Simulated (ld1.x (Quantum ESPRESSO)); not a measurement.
## Scattering properties, TM semilocal potential for Cf

Cf, norm-conserving Troullier–Martins (semilocal form), made with ld1.x (Quantum ESPRESSO) 7.5 (PBE, scalar-relativistic). Core [Xe] 4f14 5d10 5f9, reference 6s2 6p6 6d0 7s0 7p0 (charge +3). Waves: 6s (bound): rc 1.45 bohr; 6d (bound, empty): rc 3.40 bohr; 6f channel at 0.5 Ry: rc 2.65 bohr; 6p (bound): rc 4.10 bohr. Local part: the p channel. Core correction: none.

The phase is arctan(r·u′/u) with u = r·R(r), unwrapped; energies in Ry, scanned from -8 to 5 Ry. A pole is an energy at which the radial function vanishes at the test radius. The pseudo phase is shifted by a multiple of π to meet the all-electron one at the reference energy, and phase errors are pseudo minus all-electron; the curves can meet again beyond the range given. Levels narrower than the energy grid can be missing from the lists of poles. Where the grid stepped over a known ghost or core level, its pole and its step of π were put in at the level’s energy.

| channel | radius (bohr) | reference energy (Ry) | poles, all-electron | poles, pseudo | unbroken range about the reference energy with phases within 0.05 rad | phase error 1 Ry above the reference energy (rad) |
| --- | --- | --- | --- | --- | --- | --- |
| s | 4.46 | -6.23 | -1.56, 1.31 | -1.58, 1.22 | below -2.0 | +0.000 |
| p | 4.46 | -3.78 | -0.72, 2.46 | -0.81, 1.84 | below -1.6 | +0.002 |
| d | 4.46 | -1.72 | -1.65, 0.59, 4.13 | -1.65, 0.55, 3.85 | below 1.6 | -0.013 |
| f | 4.46 | 0.50 | -2.42, 0.01, 2.62 | 0.00, 2.41 | -0.5 to 1.0 | -0.046 |

Phases in the d channel:

```tsv
E (Ry)	all-electron	pseudo
-8.00	1.485	1.485
-7.52	1.482	1.482
-7.04	1.478	1.478
-6.56	1.474	1.474
-6.08	1.470	1.470
-5.60	1.464	1.464
-5.12	1.458	1.458
-4.64	1.450	1.450
-4.16	1.440	1.440
-3.68	1.428	1.428
-3.20	1.410	1.410
-2.72	1.383	1.383
-2.24	1.329	1.329
-1.76	-0.519	-0.519
-1.28	-1.828	-1.828
-0.80	-2.200	-2.207
-0.32	-4.173	-4.192
0.16	-4.605	-4.612
0.64	-4.722	-4.729
1.12	-4.804	-4.818
1.60	-4.928	-4.975
2.08	-5.553	-6.301
2.56	-7.507	-7.619
3.04	-7.729	-7.765
3.52	-7.801	-7.825
4.00	-7.844	-7.866
4.48	-7.879	-7.906
4.96	-7.916	-7.962
```

The calculation behind this took 2.6 s of wall time on one thread (processor not recorded).
